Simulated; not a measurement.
Reactions of `C[S][SbH][CH3]`.

Isolated molecules relaxed with PBE0-D4/def2-TZVP; ΔE leaves out vibrations. CCSD(T)/CBS is the MP2 limit (def2-TZVPP, def2-QZVPP) plus CCSD(T) − MP2 in def2-TZVPP, frozen cores. This one scheme is used for every species, atoms too. DFT in def2-TZVPP. No spin–orbit coupling; open shells (•) take unrestricted orbitals. Spin–orbit coupling would lower the free atoms: a little for C, S. def2 core potentials past Kr. For Sb, Sn outer-core shells are correlated without core-valence functions, so the limit isn't a true one: a few kJ/mol of doubt a bond, and 10 to 20 or more in all where bonds break to atoms. Each species was taken in one conformer, which may not be the lowest.

| reaction | r2SCAN-D4 (eV) | ωB97M-V (eV) | CCSD(T)/CBS(def2) (eV) |
| --- | --- | --- | --- |
| `C[S][SbH][CH3]` → `[CH2]` (triplet) + `C[S][SbH2]` | 4.54 | 4.79 | 4.83 |
| `C[S][SbH][CH3]` → 2 C• + 7 H• + S• + Sb• | 37.69 | 37.73 | 37.77 |
| `C[S][SbH][CH3]` + `CBO` → `[CH3][SbH2]` + `CSB(C)O` | -0.29 | -0.26 | -0.19 |
| `C[S][SbH][CH3]` + H₂S → `[CH3][SbH][SH]` + CH₃SH | 0.00 | -0.01 | 0.02 |
| `C[S][SbH][CH3]` + `C[O][Sn]([OH])([O]C)[O]C` → `C[O][Sn]([O]C)([O]C)[O]C` + `[CH3][SbH][SH]` | 0.49 | 0.48 | 0.52 |
| `C[S][SbH][CH3]` + `CO[SiH](F)S` → `CO[SiH](F)SC` + `C[S][SbH2]` | 0.34 | 0.34 | 0.41 |
| `C[S][SbH][CH3]` + `OB(O)CF` → `[CH3][SbH][OH]` + `CSB(O)CF` | 0.95 | 0.99 | 0.99 |
| `C[S][SbH][CH3]` + `NC[SiH2]S` → `[CH3][SbH][CH2]N` + `CS[SiH2]S` | -0.03 | 0.02 | 0.00 |
| `C[S][SbH][CH3]` + `C=CCCC` → `C=CC(C)CC` + `C[S][SbH2]` | 0.22 | 0.20 | 0.25 |
| `C[S][SbH][CH3]` + ethanol → `CC[O][SbH][CH3]` + CH₃SH | 0.44 | 0.40 | 0.42 |

Largest T1 diagnostic: 0.014, for `C[O][Sn]([OH])([O]C)[O]C`.

Wall-clock times of runs on species here (3 to 21 atoms): PBE0-D4/def2-TZVPP single point (23 runs), 0.25 to 15 s each on 2 to 4 threads, plus one NVIDIA H100 GPU for 5 of the runs; PBE0-D4/def2-TZVP vibrational analysis (13 runs), 1.9 s to 3.2 min each on 2 to 4 threads. They ran on various AMD EPYC, Arm Neoverse and Intel Xeon processors (where recorded). Some hosts and some GPUs were shared with other jobs. The program was a development build.
